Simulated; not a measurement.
`[CH3][Sn]([OH])([F])[Cl]` + H₂O → `[CH3][Sn]([OH])([OH])[F]` + HCl at 500 K and 1 bar (formal hydrolysis of the Sn–Cl bond).

Gas-phase electronic energies from the program, PBE0-D4/def2-TZVP geometries. CCSD(T)/CBS is the MP2 limit (def2-TZVPP, def2-QZVPP) plus CCSD(T) − MP2 in def2-TZVPP, frozen cores. This one scheme is used for every species. Elements past krypton have def2 core potentials. For Sn outer-core shells are correlated without core-valence functions, which leaves a few kJ/mol of doubt a bond. One conformer a species, not always the lowest.

```tsv
species	CCSD(T)/CBS energy (Eh)	H − E (kJ/mol)	S (J/(mol·K))
`[CH3][Sn]([OH])([F])[Cl]`	-889.34819	189.5	465.4
H₂O	-76.37941	73.2	206.3
`[CH3][Sn]([OH])([OH])[F]`	-505.32137	223.8	467.1
HCl	-460.38127	32.5	201.9
```

H − E and S are ideal-gas, rigid-rotor, harmonic terms from PBE0-D4/def2-TZVP, for one conformer and one mirror image of each species. 1 Eh = 2625.50 kJ/mol, R = 8.31446 J/(mol·K).

Question: By hand: ΔE, ΔH, ΔS and ΔG.

Answer: ΔE = (-505.32137) + (-460.38127) − (-889.34819) − (-76.37941) = 0.02496 Eh = 65.5 kJ/mol. Δ(H − E) = 223.8 + 32.5 − 189.5 − 73.2 = -6.4, so ΔH = 59.1 kJ/mol. ΔS = 467.1 + 201.9 − 465.4 − 206.3 = -2.7 J/(mol·K). ΔG = 59.1 − 500 × (-2.7)/1000 = 60.5 kJ/mol.

Question: By hand: the equilibrium constant, and the temperature at which ΔG would vanish if ΔH and ΔS stayed fixed.

Answer: log₁₀ K = −ΔG/(RT ln 10) = -6.3. ΔH and −TΔS have one sign here, so there is no such temperature.

The number of gas molecules stays the same, so ΔS is small and ΔH decides. A doubt of 5 kJ/mol in ΔE shifts log₁₀ K by 0.5 here. Other conformers and mirror images would add mixing entropy, several J/(mol·K) or more a flexible species. Modes under 60 cm⁻¹, often nearly free rotors, make the harmonic entropy too high. These are equilibria of isolated gas molecules and say nothing of rates. Largest T1 diagnostic: 0.014 (customary marks: 0.02 for closed shells, 0.045 for open ones).

ΔS is within the doubt of such terms, so its sign, and with it that verdict, could turn.

Wall-clock times of runs on species here (2 to 10 atoms): CCSD(T)/def2-QZVPP single point (2 runs), 0.95 to 1.4 s each on 2 threads; PBE0-D4/def2-TZVPP single point (4 runs), 0.2 to 3.1 s each on 2 to 4 threads; PBE0-D4/def2-TZVP relaxation (4 runs), 0.65 s to 1.7 min each on 2 to 4 threads; MP2/def2-QZVPP single point (2 runs), 17 to 30 s each on 4 threads; PBE0-D4/def2-TZVP vibrational analysis (4 runs), 0.8 s to 2.8 min each on 2 to 4 threads; CCSD(T)/def2-TZVPP single point (4 runs), 0.25 s to 5.5 min each on 2 to 4 threads. They ran on Arm Neoverse V1 or Arm Neoverse V2 (where recorded). Some hosts were shared, so the times are rough. The program was a development build.
